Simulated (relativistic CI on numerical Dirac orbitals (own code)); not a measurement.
Calculated at this level of theory: Dirac-Coulomb-Breit CI, KLI orbitals optimised for each configuration, model QED, unscaled Slater integrals (own radial code, finite nucleus).

The strongest absorption lines from the ground level of an ion, among the configurations computed and to levels below about 169 eV (vacuum wavelength in Å, gf): 77.770 (0.054), 86.603 (0.62), 89.570 (0.33), 91.147 (0.15), 91.853 (0.4), 92.490 (0.22), 93.310 (0.46), 97.144 (0.14).

Which ion is it?
A. Bk24+
B. Bk22+
C. Md28+
D. Bk26+

A. Bk24+ has 73 electrons and the ground level 5s²5p⁶5d⁵ ⁴P5/2; the strongest line goes to 5s²5p⁶5d⁴5f ⁴G°7/2. The pattern of lines fixes the number of electrons, and along that sequence the line energies rise steadily with the charge (about as its square where n changes within one kind of shell, about linearly where n is kept but much faster in heavy ions where fine structure, which grows about as Z⁴, sets the gap, and irregularly where shells cross), which fixes Z. Configurations outside the model, such as inner-shell arrays, can give stronger lines. At this charge energies of transitions that change n are usually good to better than 1 %, and those within a shell (Δn = 0) to a few per cent. Terms inside the open d or f shell come out 10 to 20 % too wide with unscaled integrals.

LS names give the leading component of a level, which can be under half, so a name can repeat, a term be missing and a line seem to break the LS rules.

Cost: the calculation behind this took 1 s (wall time) on one thread of Intel Xeon 6975P-C (Granite Rapids). The host was shared with other jobs.
